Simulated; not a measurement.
Results of a calculation; reference values are marked as such.
Sc+, configuration [Ar] 4s1 4f1 (not the ground configuration). Level of theory: scalar-relativistic Kohn-Sham, LDA (Slater exchange, Perdew-Wang correlation), spin-polarised, spherical densities, finite nucleus; open shells are filled with parallel spins first; Fermi nuclear charge, rms radius 3.5459 fm (a radial shooting solver on a logarithmic mesh with Libxc functionals).

Radial electron density D(r) = 4 pi r^2 rho(r):

```
   r/bohr * D(r) (the largest magnitude, 26.3, reaches the edge; | marks zero)
 0.004342 |  *
 0.005014 |  *
 0.005837 |    *
 0.006795 |     *
 0.007848 |       *
 0.009136 |         *
  0.01064 |           *
  0.01228 |              *
   0.0143 |                  *
  0.01665 |                      *
  0.01923 |                          *
  0.02238 |                                *
  0.02606 |                                     *
  0.03009 |                                         *
  0.03503 |                                              *
  0.04078 |                                                 *
   0.0471 |                                                   *
  0.05483 |                                                   *
  0.06383 |                                                 *
  0.07372 |                                              *
  0.08582 |                                          *
  0.09991 |                                       *
   0.1154 |                                     *
   0.1343 |                                       *
   0.1564 |                                           *
   0.1806 |                                                *
   0.2102 |                                                     *
   0.2448 |                                                      *
   0.2827 |                                                   *
   0.3291 |                                           *
   0.3831 |                                 *
   0.4424 |                       *
    0.515 |                *
   0.5996 |             *
   0.6925 |              *
   0.8061 |                *
   0.9385 |                 *
    1.084 |                *
    1.262 |            *
    1.469 |        *
    1.696 |    *
    1.975 |  *
    2.299 | *
    2.655 |*
    3.091 |*
    3.598 |*
    4.156 *
    4.838 *
    5.632 *
    6.505 *
    7.572 *
    8.815 *
    10.18 *
    11.85 *
     13.8 *
    15.93 *
    18.55 *
     21.6 *
```

D(r) has 4 maxima, at r = 0.0506, 0.239, 0.916, 6.66 bohr, and minima at 0.115, 0.609, 5.91 bohr, inside which lie 2.14, 10.35, 19.25 electrons.

Timing: the calculation behind this took 0.12 s of wall time on one thread (processor not recorded).
